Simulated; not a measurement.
Values are calculated unless marked as measured or tabulated.
Question: All-electron atom: Og I in [Rn] 5f14 6d10 7s2 7p6 (a chosen configuration; the ground configuration is not known). Level of theory: Dirac Kohn-Sham, PW91, spin-unpolarised, spherical densities, finite nucleus; Fermi nuclear charge, rms radius 6.14 fm (estimated from 0.836 A^(1/3) + 0.57 fm) (a radial shooting solver on a logarithmic mesh with Libxc functionals). Some entries of the table are withheld. Estimate them.

| orbital | occ. | eigenvalue (eV) | r(max) (bohr) |
|---|---|---|---|
| 1s1/2 | 2 | -221566.3 | 0.004508 |
| 2s1/2 | 2 | -46275.34 | 0.03106 |
| 2p1/2 | 2 | -45394.94 | 0.01921 |
| 2p3/2 | 4 | -30617.41 | 0.03246 |
| 3s1/2 | 2 | -12566.42 | 0.09047 |
| 3p1/2 | 2 | -12074.00 | 0.08143 |
| 3p3/2 | 4 | -8467.210 | 0.1069 |
| 3d3/2 | 4 | -7634.535 | 0.08035 |
| 3d5/2 | 6 | -7064.764 | 0.08634 |
| 4s1/2 | 2 | -3698.623 | 0.2010 |
| 4p1/2 | 2 | -3442.990 | 0.1945 |
| 4p3/2 | 4 | -2396.887 | 0.2405 |
| 4d3/2 | 4 | -1986.648 | 0.2265 |
| 4d5/2 | 6 | -1828.805 | 0.2378 |
| 4f5/2 | 6 | -1292.939 | 0.1928 |
| 4f7/2 | 8 | -1245.703 | 0.1975 |
| 5s1/2 | 2 | -1021.650 | 0.3979 |
| 5p1/2 | 2 | -901.8307 | (1) |
| 5p3/2 | 4 | -590.4012 | (2) |
| 5d3/2 | 4 | -412.6543 | (3) |
| 5d5/2 | 6 | -370.5220 | (4) |
| 6s1/2 | 2 | -218.2448 | 0.7705 |
| 6p1/2 | 2 | -171.0759 | 0.7983 |
| 5f5/2 | 6 | -157.1556 | 0.5416 |
| 5f7/2 | 8 | -147.3606 | 0.5530 |
| 6p3/2 | 4 | -96.6273 | 0.9830 |
| 6d3/2 | 4 | -39.2133 | 1.118 |
| 6d5/2 | 6 | -32.2585 | 1.180 |
| 7s1/2 | 2 | -27.0392 | 1.628 |
| 7p1/2 | 2 | -14.6871 | 1.810 |
| 7p3/2 | 4 | -5.5462 | 2.456 |

Answer: 
(1) 5p1/2 r(max) (bohr): 0.3989
(2) 5p3/2 r(max) (bohr): 0.4831
(3) 5d3/2 r(max) (bohr): 0.4949
(4) 5d5/2 r(max) (bohr): 0.5172

Timing: the calculation behind this needed 0.3 s of wall time on one thread (processor not recorded).
